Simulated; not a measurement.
Isomers of KC₄ (doublet), relaxed with r2SCAN-D4/def2-SVP; total energies from the program at ωB97M-V/def2-TZVP.

| isomer | description | energy (Eh) |
| --- | --- | --- |
| A | point group not assigned; 4 × C–K 2.82 to 3.07 Å; 3 × C–C 1.29 to 1.34 Å | -752.11537 |
| B | point group C∞v; 3 × C–C 1.27 to 1.33 Å; 1 × C–K 2.64 Å | -752.10954 |
| C | point group Cs; 5 × C–C 1.41 to 1.51 Å; 2 × C–K 2.62 to 2.86 Å | -752.06926 |

The isomers come from a short search, and lower ones may exist.

Q: Work out the relative energies (1 Eh = 2625.5 kJ/mol) and the Boltzmann populations at 800 K from electronic energies alone (R = 8.314 J/mol/K).

A: ΔE: A 0.0, B 15.3, C 121.1 kJ/mol. RT = 6.65 kJ/mol. Factors exp(−ΔE/RT): A 1, B 0.1, C 1.23e-08; sum 1.100. Populations: A 90.9 %, B 9.1 %, C 0.0 %. Zero-point energy, vibrational entropy and symmetry numbers are left out and can shift these; an error of 4 kJ/mol changes a ratio by a factor of 1.8. Over the other density-functional and correlated levels in def2 sets, the gap between A and B ranges from 8 to 14 kJ/mol.

Run times: 3 timed runs behind this (wB97M-V/def2-TZVP single point; inputs of 5 atoms) took 14 to 45 s of wall time each, on 2 threads of Arm Neoverse V2. Launch command: `dft run in.yaml --threads 2 --pin off --events-out ev --progress --plain --max-ram 4352MiB`. The hosts were shared, so the times are rough. The program was a development build.
